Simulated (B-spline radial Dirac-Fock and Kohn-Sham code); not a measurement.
# Electron momentum distribution of Pu³⁶⁺: Compton profiles

System: Pu³⁶⁺, configuration 1s2 2s2 2p6 3s2 3p6 3d10 4s2 4p6 4d10 4f12.

The run's input, task.json:

```json
{"items": [{
  "Z": 94,
  "q": 36,
  "cfg": [[1, 0, 2], [2, 0, 2], [2, 1, 6], [3, 0, 2], [3, 1, 6], [3, 2, 10], [4, 0, 2], [4, 1, 6], [4, 2, 10], [4, 3, 12]],
  "A": 244,
  "rrms": 5.8948,
  "do": ["scatter"],
  "s": [0.0, 0.06, 0.07, 0.09, 0.11, 0.14, 0.18, 0.23, 0.28, 0.36, 0.45, 0.56, 0.71, 0.89, 1.11, 1.4, 1.76, 2.21, 2.77, 3.48, 4.37, 5.49, 6.9],
  "pz": [0, 0.1, 0.2, 0.3, 0.4, 0.5, 0.6, 0.8, 1.0, 1.2, 1.4, 1.6, 1.8, 2.0, 2.5, 3.0, 4.0, 5.0, 7.0, 10.0, 15.0, 20.0, 30.0, 40.0, 60.0, 100.0],
  "hv_scatter": [5000, 10000, 17479.3, 30000, 50000, 100000, 200000, 1000000]
}]}
```

Run with: `python xray_run.py task.json out`

Calculated with an atomic code on a B-spline grid, using the impulse approximation on configuration-average Dirac-Fock orbitals. pz is in atomic units of momentum; subshell profiles are per electron, for a selection of subshells; open shells are spread over both j values by their weights.

```
 pz   J total   J 2s1/2   J 3p3/2   J 4d3/2   J 4f7/2
  0     2.427    0.0258    0.0367    0.0544    0.0427
0.6     2.421    0.0258    0.0367    0.0544    0.0427
0.8     2.417    0.0258    0.0367    0.0544    0.0427
  1     2.411    0.0257    0.0367    0.0544    0.0427
1.2     2.404    0.0257    0.0367    0.0544    0.0427
1.4     2.395    0.0257    0.0367    0.0544    0.0427
1.6     2.385    0.0256    0.0367    0.0544    0.0427
1.8     2.374    0.0256    0.0367    0.0544    0.0427
  2     2.361    0.0255    0.0367    0.0543    0.0427
2.5     2.323    0.0254    0.0366    0.0542    0.0427
  3     2.275    0.0252    0.0365    0.0539    0.0427
  4     2.148    0.0247    0.0360    0.0524    0.0424
  5     1.984    0.0241    0.0351    0.0489    0.0417
  7     1.587    0.0225    0.0318    0.0360    0.0375
 10     1.038    0.0196    0.0237    0.0146    0.0251
 15    0.5380    0.0140   0.00981   0.00279   0.00845
 20    0.3125   0.00897   0.00320   0.00237   0.00239
 30    0.1276   0.00288   0.00160   0.00115  0.000199
 40   0.06182  0.000956   0.00129  0.000340  2.19e-05
 60   0.02048  0.000612  0.000383  3.11e-05    < 1e-6
100  0.004928  0.000350  2.96e-05    < 1e-6    < 1e-6
```

J(0) = 2.427. The 4d5/2 subshell gives the largest part, 14 %.

Mean momentum ⟨p⟩ by subshell (a.u.): 1s1/2 116, 2s1/2 41.2, 2p1/2 53.4, 2p3/2 42.4, 3s1/2 20.4, 3p1/2 24.3, 3p3/2 21.0, 3d3/2 25.2, 3d5/2 24.2, 4s1/2 11.2, 4p1/2 12.6, 4p3/2 11.3, 4d3/2 12.8, 4d5/2 12.4, 4f5/2 13.8, 4f7/2 13.6.
